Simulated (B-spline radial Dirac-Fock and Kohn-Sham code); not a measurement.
Neutral fermium: differential elastic cross section for electrons at 391 eV

Method: relativistic (Dirac) partial waves in the static field of the Dirac-Fock atom with Furness-McCarthy exchange, without polarisation or absorption potentials. Computed with a radial finite-basis atomic code.

```tsv
θ (°)	dσ/dΩ (a₀²/sr)	Sherman function
0	165	0.000
10	21.4	-0.010
20	4.65	0.035
30	2.98	0.089
40	0.484	0.168
50	0.286	-0.309
60	1.22	-0.065
70	0.974	0.009
80	0.160	0.185
90	0.0768	-0.370
100	0.359	-0.227
110	0.258	-0.288
120	0.0730	-0.335
130	0.185	0.106
140	0.215	0.133
150	0.0157	0.476
160	0.236	-0.072
170	1.08	-0.018
180	1.59	0.000
```

The total elastic cross section is 15.2 a₀², the first transport cross section 4.10 a₀² and the second, weighted with (3/2) sin²θ, 5.78 a₀². The mean deflection is ⟨1 − cos θ⟩ = 0.270, and 9.4 % of the collisions scatter beyond 90°.

On this grid of angles the cross section has minima near 50°, 90°, 120°, 150°, from interference among the few low partial waves with large phase shifts.
